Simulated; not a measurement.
Q: The mean radii <r> (bohr) of the occupied orbitals of an atom or ion are listed with their occupations. Calculated with a radial shooting solver on a logarithmic mesh with Libxc functionals: scalar-relativistic Kohn-Sham, r2SCAN, spin-polarised, spherical densities, finite nucleus; meta-GGA in the generalised Kohn-Sham scheme; Fermi nuclear charge, rms radius of each element as measured or else 0.836 A^(1/3) + 0.57 fm.

| orbital | occ. | <r> |
|---|---|---|
| 1s up | 1 | 0.01240 |
| 1s down | 1 | 0.01240 |
| 2s up | 1 | 0.05197 |
| 2s down | 1 | 0.05197 |
| 2p up | 3 | 0.04934 |
| 2p down | 3 | 0.04934 |
| 3s up | 1 | 0.1341 |
| 3s down | 1 | 0.1341 |
| 3p up | 3 | 0.1398 |
| 3p down | 3 | 0.1398 |
| 3d up | 5 | 0.1276 |
| 3d down | 5 | 0.1276 |
| 4s up | 1 | 0.2871 |
| 4s down | 1 | 0.2871 |
| 4p up | 3 | 0.3107 |
| 4p down | 3 | 0.3107 |
| 4d up | 5 | 0.3197 |
| 4d down | 5 | 0.3196 |
| 4f up | 7 | 0.3072 |
| 4f down | 7 | 0.3070 |
| 5s up | 1 | 0.5553 |
| 5s down | 1 | 0.5549 |
| 5p up | 3 | 0.6055 |
| 5p down | 2 | 0.6055 |

Name the element and its charge. Open shells, if any, are filled with parallel spins first.

A: Z = 98, californium, charge +31: Cf31+ in [Kr] 4d10 4f14 5s2 5p5. The 1s radius gives Z: for a bare nucleus <r> = (2 gamma + 1)/(2Z) with gamma = sqrt(1 - (Z/c)^2), 0.01223 bohr for Z = 98, and screening makes it slightly larger (0.01240 here). The occupations add up to 67, and the charge is Z minus that.

Time and hardware: the calculation behind this took 0.26 s of wall time on one thread (processor not recorded).
